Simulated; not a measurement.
Reactions of `O=[CH][Al]([OH])[SiH3]`.

Calculated with an electronic-structure code (gas phase, PBE0-D4/def2-TZVP geometries, no zero-point term in ΔE). CCSD(T)/CBS adds triple-zeta CCSD(T) − MP2 to the extrapolated MP2 energy (def2 sets, frozen cores). This one scheme is used for every species. Functionals use def2-TZVPP. One conformer a species, not always the lowest.

| reaction | CCSD/CBS(def2) (kJ/mol) | B2PLYP (kJ/mol) | CCSD(T)/CBS(def2) (kJ/mol) |
| --- | --- | --- | --- |
| `O=[CH][Al]([OH])[SiH3]` + `CBO` → `CB(O)C=O` + `[OH][AlH][SiH3]` | -24 | -22 | -24 |
| `O=[CH][Al]([OH])[SiH3]` → `O=[CH][AlH][OH]` + `[SiH2]` | 238 | 237 | 244 |
| `O=[CH][Al]([OH])[SiH3]` + H₂ → `O=[CH][AlH][OH]` + SiH₄ | -18 | -20 | -12 |
| `O=[CH][Al]([OH])[SiH3]` + `[OH][AlH2]` → `[AlH2][O][SiH3]` + `O=[CH][AlH][OH]` | -104 | -105 | -99 |

Largest T1 diagnostic: 0.016, for `O=[CH][Al]([OH])[SiH3]`.

Wall-clock times of runs on species here: PBE0-D4/def2-TZVP vibrational analysis (10 runs), 0.15 s to 2.6 min each. They ran on 2 to 4 threads of various Arm Neoverse and Intel Xeon processors (where recorded). Some shared hosts; development build.
